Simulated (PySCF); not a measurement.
Compound: C3H5O3S (doublet state).
SMILES with atom numbers: `[CH3:1][S@@:2](=[O:3])[CH:4][C:5](=[O:6])[OH:7]` (hydrogens: H8, H9, H10 on C1; H11 on C4; H12 on O7)

Structure used (GFN2-xTB), in Å, numbered top down from 1:
```xyz
12
C3H5O3S angstrom
C     -1.6568    0.6546    0.4850
S     -1.0452   -1.0529    0.1009
O     -1.9404   -1.6148   -0.9050
C      0.4687   -0.6702   -0.6652
C      1.4768   -0.0298    0.1124
O      1.3106    0.4269    1.2327
O      2.6619    0.0724   -0.5269
H     -1.8262    1.1785   -0.4487
H     -0.8899    1.1270    1.0874
H     -2.5825    0.5474    1.0388
H      0.7315   -1.1865   -1.5725
H      3.2927    0.5467    0.0352
```

The hyperfine couplings belong to this conformer and change with its torsions.

Level of theory: PySCF 2.14.0, UKS B3LYP, pcH-1 on C H O S, non-relativistic, mean-field spin-orbit, GIAO. Geometry: GFN2-xTB, one conformer, isolated molecule. A GFN2-xTB geometry isn't a minimum of the functional, and hyperfine couplings can be far from their values at a DFT geometry. The SCF solution wasn't tested for stability.

Task: Match the computed a_iso(13C) values +71.8, +52.3, -28.4 MHz with the sites C1; C4; C5.

Result: 
```tsv
site	a_iso (MHz)	ρ(0) (bohr⁻³)	position	distance from C4 (Å)	spin population	largest |T| (MHz)
C1	+71.8	+0.0639	2 bonds from C4	2.76	+0.09	19.0
C4	+52.3	+0.0464	largest spin population	0.00	+0.68	111.0
C5	-28.4	-0.0253	1 bond from C4	1.43	-0.04	4.1
```

Task: Match the computed a_iso(17O) values -8.3, -4.1, +0.9 MHz with the sites O3; O6; O7.

Result: 
```tsv
site	a_iso (MHz)	ρ(0) (bohr⁻³)	position	distance from C4 (Å)	spin population	largest |T| (MHz)
O3	-4.1	+0.0064	2 bonds from C4	2.60	+0.07	28.4
O6	-8.3	+0.0134	2 bonds from C4	2.35	+0.13	39.4
O7	+0.9	-0.0015	2 bonds from C4	2.32	+0.02	7.7
```

ρ(0) is the spin density at the nucleus and T the dipolar tensor; a_iso includes a spin–orbit part; entries for several nuclei are means. Largest spin populations (Mulliken): C4 (+0.68), O6 (+0.13), C1 (+0.09) and S2 (+0.09). C4 is the only atom above +0.15. The angles at C4 add up to 357.1°, so it is nearly planar; its axial dipolar tensor and the negative coupling of its proton fit spin in a p orbital normal to that plane.

Nuclei that the bonding pattern makes equivalent are averaged, as if the motion that swaps them (rotation, inversion, ring flip) were fast. The three 1H nuclei of mean -3.9 MHz run from -7.1 to -0.8 MHz in the frozen geometry.

On one thread, Arm Neoverse V1 (aarch64), shared host with 64 logical CPUs at a one-minute load of 38, this took 57 s wall (with the writing of density and orbital grids) and 0.90 GiB of memory at its peak.
